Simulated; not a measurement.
Reactions of C$_{2}$H$_{8}$AlClSi, SMILES `C[SiH2][AlH][CH2]Cl`.

Gas-phase electronic energies from the program, PBE0-D4/def2-TZVP geometries. CCSD(T)/CBS is the MP2 limit (def2-TZVPP, def2-QZVPP) plus CCSD(T) − MP2 in def2-TZVPP, frozen cores. This one scheme is used for every species. Elements past krypton have def2 core potentials. For Sn outer-core shells are correlated without core-valence functions, which leaves a few kJ/mol of doubt a bond. Each species was taken in one conformer, which may not be the lowest. Close contacts that the SMILES don't draw, and that count in the energies: Cl···Al 2.46 Å in `C[SiH2][AlH][CH2]Cl`; Cl···Al 2.55 Å in `C[O][AlH][CH2]Cl`; Al···Cl 2.46 Å in `Cl[CH2][AlH][Cl]`; Cl···Al 2.56 Å in `C[CH]([AlH2])[SiH2]Cl`.

```
                                                                    reaction  MP2/CBS(def2) (kcal/mol)
                               `C[SiH2][AlH][CH2]Cl` → `[SiH3][AlH][CH2]CCl`                      11.8
              `C[SiH2][AlH][CH2]Cl` + CH₃OH → `C[O][AlH][CH2]Cl` + `C[SiH3]`                     -32.6
                `C[SiH2][AlH][CH2]Cl` + HCl → `Cl[CH2][AlH][Cl]` + `C[SiH3]`                     -41.7
          `C[SiH2][AlH][CH2]Cl` + `BSC#C` → `C#CSB[SiH2]C` + `[AlH2][CH2]Cl`                       5.0
           `C[SiH2][AlH][CH2]Cl` + silanol → `C[SiH2][AlH][O][SiH3]` + `CCl`                     -36.7
                             `C[SiH2][AlH][CH2]Cl` → `C[CH]([AlH2])[SiH2]Cl`                     -33.3
                          `C[SiH2][AlH][CH2]Cl` → `[AlH2][CH2]Cl` + `C[SiH]`                      64.6
`C[SiH2][AlH][CH2]Cl` + `N[SiH](O)O` → `C[SiH2]N[SiH](O)O` + `[AlH2][CH2]Cl`                     -10.3
                    `C[SiH2][AlH][CH2]Cl` + H₂O → `C[SiH2][AlH][OH]` + `CCl`                     -30.6
             `C[SiH2][AlH][CH2]Cl` + `[SnH4]` → `C[SiH2][AlH][SnH3]` + `CCl`                      -9.4
```

Q: Give the CCSD(T)/CBS values in the same order. (Estimate.)

A: Computed: 11.3, -30.7, -39.3, 7.0, -36.5, -29.9, 61.6, -8.7, -30.3, -9.4 kcal/mol.

Largest T1 diagnostic: 0.014, for `BSC#C`.

Wall-clock times of runs on species here (2 to 15 atoms): PBE0-D4/def2-TZVPP single point (21 runs), 0.2 to 13 s each on 2 to 4 threads, plus one NVIDIA H100 GPU for one of the runs; PBE0-D4/def2-TZVP vibrational analysis (15 runs), 0.8 s to 4.9 min each on 2 to 4 threads. They ran on various AMD EPYC, Arm Neoverse and Intel Xeon processors (where recorded). Some hosts and some GPUs were shared, so the times are rough. The program was a development build.
